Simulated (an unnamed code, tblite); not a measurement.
Removing and adding an electron: the cluster Ge2C5. Charge 0, multiplicity 1. Geometry: r2SCAN-D4/def2-SVP. The unnamed code, gas phase; energy differences of separate SCF runs; the oxidised species was run as a doublet alone; the reduced species was run as a doublet alone.

```xyz
7

Ge   -1.749    1.429    0.517
Ge   -1.912   -1.127   -0.666
C     0.953   -1.074   -0.417
C     0.043    1.629    0.749
C    -0.164   -1.619   -0.754
C     1.079    0.906    0.500
C     1.750   -0.144    0.071
```

The xTB rows come from tblite. The structure comes from a short search, and lower isomers may exist.

```csv
level,−HOMO (eV),vertical IE (eV),−LUMO (eV),vertical EA (eV),HOMO–LUMO gap (eV),IE − EA (eV),remarks
GFN1-xTB,10.06,12.49,8.46,6.32,1.60,6.17,–
PBE-D4/def2-TZVPD,5.91,–,4.15,1.88,1.76,–,"HOMO above zero (-1 doublet), restricted SCF unstable in HF (singlet)"
PBE0-D4/def2-TZVPD,6.61,–,3.65,2.08,2.97,–,restricted SCF unstable in HF (singlet)
ωB97M-V/def2-TZVP,8.23,8.10,1.95,–,6.27,–,"restricted SCF unstable in HF (singlet), spin-contaminated (⟨S²⟩ 0.83) (+1 doublet)"
```

(1) Estimate the rows for GFN2-xTB, PBE-D4/def2-TZVP, PBE0-D4/def2-TZVP.

## Answers

(1) 
```
            level  −HOMO (eV)  vertical IE (eV)  −LUMO (eV)  vertical EA (eV)  HOMO–LUMO gap (eV)  IE − EA (eV)                                  remarks
         GFN2-xTB        9.17             12.41        7.58              4.39                1.59          8.02                                        –
 PBE-D4/def2-TZVP        5.89              8.35        4.13                 –                1.76             –  restricted SCF unstable in HF (singlet)
PBE0-D4/def2-TZVP        6.60              8.28        3.63                 –                2.98             –  restricted SCF unstable in HF (singlet)
```

Run but left out: HF/def2-SVP, MP2/def2-SVP, CCSD/def2-SVP, CCSD(T)/def2-SVP (flagged by the program: large difference).   A HOMO above zero means that the electron is unbound at that level or that self-interaction error raises the level; the energy of removing that electron tells which. Raw xTB energy differences between charge states are shifted by several eV; the methods need an empirical correction for them.

Wall times with 7 atoms in the input: PBE-D4/def2-TZVP single point in the unnamed code (2 runs), 3.4 to 7.5 s each on 4 threads; PBE-D4/def2-TZVPD single point in the unnamed code (2 runs), 6 to 12 s each on 4 threads; PBE0-D4/def2-TZVP single point in the unnamed code (2 runs), 8.5 to 37 s each on 4 threads; PBE0-D4/def2-TZVPD single point in the unnamed code (2 runs), 9.5 to 37 s each on 4 threads; wB97M-V/def2-TZVP single point in the unnamed code (2 runs), 20 to 45 s each on 4 threads. They ran on Arm Neoverse V1. Each time covers all that its run computed. The hosts were shared, and the unnamed code was a development build.
